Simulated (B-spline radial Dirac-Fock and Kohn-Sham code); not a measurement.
# Magnetic form factor of the 4f shell of Cf⁴¹⁺

System: californium as Cf⁴¹⁺ in the configuration [Kr] 4d10 4f11.

These are calculated numbers from an atomic code on a B-spline grid; the model is Dirac-Fock densities. ⟨j_K⟩ is the integral of the 4f radial density with the spherical Bessel function j_K(4πsr), s = sin θ/λ.

Hund's rules give S = 3/2, L = 6, J = 15/2 for 4f11, so g = 1.200, and the dipole approximation is F = ⟨j0⟩ + C₂⟨j2⟩ with C₂ = (2 − g)/g = 0.667.

```tsv
s (Å⁻¹)	⟨j0⟩	⟨j2⟩	⟨j4⟩	⟨j6⟩	F (dipole)
0	1.0000	0.0000	0.0000	0.0000	1.0000
0.06	0.9974	0.0010	0.0000	0.0000	0.9981
0.08	0.9954	0.0019	0.0000	0.0000	0.9966
0.1	0.9928	0.0029	0.0000	0.0000	0.9947
0.12	0.9896	0.0041	0.0000	0.0000	0.9924
0.15	0.9838	0.0065	0.0000	0.0000	0.9881
0.18	0.9768	0.0092	0.0000	0.0000	0.9829
0.22	0.9655	0.0137	0.0001	0.0000	0.9746
0.27	0.9485	0.0204	0.0002	0.0000	0.9621
0.34	0.9195	0.0316	0.0004	0.0000	0.9406
0.41	0.8850	0.0448	0.0008	0.0000	0.9149
0.51	0.8276	0.0663	0.0019	0.0000	0.8718
0.62	0.7557	0.0921	0.0040	0.0001	0.8171
0.76	0.6555	0.1260	0.0083	0.0003	0.7395
0.94	0.5218	0.1666	0.0169	0.0011	0.6329
1.15	0.3729	0.2033	0.0313	0.0030	0.5084
1.42	0.2116	0.2273	0.0544	0.0079	0.3631
```

Radial moments of the shell: ⟨r²⟩ = 0.09839, ⟨r⁴⟩ = 0.01571, ⟨r⁶⟩ = 0.003722 in powers of bohr.
